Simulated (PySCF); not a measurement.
A GIAO shielding run with PySCF (density fitting, non-relativistic, gas phase) on `InChI=1S/CH7ClGeSi/c2-1-4-3/h1,4H2,3H3`:

```
$ OMP_NUM_THREADS=1 python probes_run.py task.json out

{"job": {"kind": "nmr", "xc": "B3LYP", "basis": "pcSseg-2", "pop": false}, "charge": 0, "multiplicity": 1}
Cl    -1.391235    -1.998415    -0.437200
C     -1.673710    -0.353456     0.217427
Si    -0.303504     0.813135    -0.388414
Ge     1.812896    -0.140011     0.141095
H     -2.671471    -0.026941    -0.109847
H     -1.679570    -0.426659     1.314689
H     -0.477401     2.136372     0.292471
H     -0.445177     1.011195    -1.862299
H      2.921043     0.926116     0.036302
H      1.791323    -0.670622     1.587654
H      2.155694    -1.299347    -0.807940
```

Hardware: 1 thread of an Arm Neoverse V1, shared host.

Question: How large is the calculation?

Answer: 76 electrons, 283 basis functions and 948 auxiliary functions.

Question: How long does it take, and how much memory does it need?

Answer: 34 s of wall time, with 11 SCF cycles and 4 response iterations; peak memory 1.2 GiB. Times on a shared host scatter by some tens of per cent.

Question: And these other runs on the same molecule and hardware: GIAO shielding at B97-D/pcSseg-2; GIAO shielding at BLYP/pcSseg-2; GIAO shielding at BP86/pcSseg-2; GIAO shielding at HF/pcSseg-2; GIAO shielding at KT2/pcSseg-2; GIAO shielding at KT3/pcSseg-2?

Answer: B97-D/pcSseg-2: 283 functions, 44 s; BLYP/pcSseg-2: 283 functions, 44 s; BP86/pcSseg-2: 283 functions, 44 s; HF/pcSseg-2: 283 functions, 24 s; KT2/pcSseg-2: 283 functions, 44 s; KT3/pcSseg-2: 283 functions, 44 s.
